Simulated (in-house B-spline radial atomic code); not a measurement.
Successive ionisation energies of actinium; each step leads to the configuration of the next row (after the last: [Kr] 4d10 4f14 5s2 5p1/2(2)). Dirac energy differences include first-order Breit, QED and recoil terms. NIST's values go from ground level to ground level; the uncertainty of those that are theory runs from under 0.1 % in few-electron ions to several per cent in heavy many-electron ones. Computed with an all-electron radial atomic-structure program (B-spline basis): Dirac-Hartree-Fock, jj configuration that fills j = l - 1/2 first, finite nuclei.

A number in brackets counts the electrons of a j subshell.

| ion | configuration | ionisation energy (eV) | tabulated value (eV) | tabulated kind | computed minus tabulated (eV) | highest orbital | largest mean radius (bohr) |
| --- | --- | --- | --- | --- | --- | --- | --- |
| Ac13+ | [Xe] 4f14 5d3/2(4) 5d5/2(4) | 280.2 | 279 | tabulated theory | 1.2 | 5d5/2 | 0.91192 |
| Ac14+ | [Xe] 4f14 5d3/2(4) 5d5/2(3) | 304.6 | 305 | tabulated theory | -0.4 | 5d5/2 | 0.90027 |
| Ac15+ | [Xe] 4f14 5d3/2(4) 5d5/2(2) | 329.5 | 330 | tabulated theory | -0.5 | 5d5/2 | 0.88913 |
| Ac16+ | [Xe] 4f14 5d3/2(4) 5d5/2(1) | 354.8 | 355 | tabulated theory | -0.2 | 5d5/2 | 0.87843 |
| Ac17+ | [Xe] 4f14 5d3/2(4) | 389.6 | 390 | tabulated theory | -0.4 | 5d3/2 | 0.84856 |
| Ac18+ | [Xe] 4f14 5d3/2(3) | 416.1 | 416 | tabulated theory | 0.1 | 5d3/2 | 0.83857 |
| Ac19+ | [Xe] 4f14 5d3/2(2) | 443.2 | 444 | tabulated theory | -0.8 | 5d3/2 | 0.8294 |
| Ac20+ | [Xe] 4f14 5d3/2(1) | 470.6 | 470 | tabulated theory | 0.6 | 5d3/2 | 0.82053 |
| Ac21+ | [Xe] 4f14 | 590.4 | 610 | tabulated theory | -19.6 | 5p3/2 | 0.76036 |
| Ac22+ | [Kr] 4d10 4f14 5s2 5p1/2(2) 5p3/2(3) | 620.4 | 640 | tabulated theory | -19.6 | 5p3/2 | 0.75391 |
| Ac23+ | [Kr] 4d10 4f14 5s2 5p1/2(2) 5p3/2(2) | 650.7 | 670 | tabulated theory | -19.3 | 5p3/2 | 0.74804 |
| Ac24+ | [Kr] 4d10 4f14 5s2 5p1/2(2) 5p3/2(1) | 681.3 | 710 | tabulated theory | -28.7 | 5p3/2 | 0.74231 |

Timing: 13 timed runs behind this took 0.68 to 2.9 s of wall time each (median 0.99 s), on one thread (processor not recorded).
